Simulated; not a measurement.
All-electron atom: Rf11+ in [Rn] 5f7 (the NIST ground configuration).

Method: scalar-relativistic Kohn-Sham, exchange-only LDA, spin-polarised, spherical densities, point nucleus; open shells are filled with parallel spins first (spin-orbit coupling, left out, can overturn this in heavy ions); computed with a radial shooting solver on a logarithmic mesh with Libxc functionals.

Energy parts (Ry):
part                    energy
total              -76919.5033
kinetic             97062.7751
electron-nucleus  -199450.2946
Hartree             26579.7113
exchange            -1111.6952

Orbitals (lengths in bohr, moments of r in powers of bohr):
\begin{tabular}{lrrr}
orbital & occ. & eigenvalue (Ry) & <r^2> \\ \hline
1s up & 1 & -11642.77 & 0.0001799 \\
1s down & 1 & -11642.77 & 0.0001799 \\
2s up & 1 & -2300.409 & 0.002646 \\
2s down & 1 & -2300.401 & 0.002646 \\
2p up & 3 & -1809.087 & 0.002579 \\
2p down & 3 & -1809.079 & 0.002579 \\
3s up & 1 & -614.3297 & 0.01707 \\
3s down & 1 & -614.2094 & 0.01707 \\
3p up & 3 & -481.8184 & 0.01951 \\
3p down & 3 & -481.6896 & 0.01951 \\
3d up & 5 & -389.7620 & 0.01646 \\
3d down & 5 & -389.6556 & 0.01646 \\
4s up & 1 & -178.6671 & 0.07687 \\
4s down & 1 & -178.5777 & 0.07687 \\
4p up & 3 & -135.6750 & 0.09391 \\
4p down & 3 & -135.5908 & 0.09387 \\
4d up & 5 & -100.6144 & 0.1012 \\
4d down & 5 & -100.5206 & 0.1011 \\
4f up & 7 & -66.12494 & 0.09379 \\
4f down & 7 & -65.99682 & 0.09364 \\
5s up & 1 & -54.07149 & 0.3038 \\
5s down & 1 & -53.70291 & 0.3025 \\
5p up & 3 & -39.93878 & 0.3942 \\
5p down & 3 & -39.49660 & 0.3928 \\
5d up & 5 & -27.41607 & 0.5056 \\
5d down & 5 & -26.94118 & 0.5053 \\
5f up & 7 & -15.56184 & 0.7376 \\
5f down & 0 & -15.10089 & 0.7488 \\
6s up & 1 & -18.98062 & 1.184 \\
6s down & 1 & -18.62908 & 1.203 \\
6p up & 3 & -14.68924 & 1.621 \\
6p down & 3 & -14.43749 & 1.654 \\
\end{tabular}

The highest occupied level is 6p down at -196.43 eV. The configuration is held as typed, so some empty levels lie below it. Summed over all electrons, <r^2> = 28.78 bohr^2, which gives a Langevin (diamagnetic) susceptibility term of -22.8 x 10^-6 cm^3/mol. For comparison, the ionisation energy in NIST's Atomic Spectra Database is 225 eV (theoretical). In exact Kohn-Sham theory the highest level is minus the ionisation energy, but local and semilocal functionals leave it too shallow, through self-interaction and a potential that decays too fast; potentials with the right tail come closer.

Timing: the calculation behind this took 0.34 s of wall time on one thread (processor not recorded).
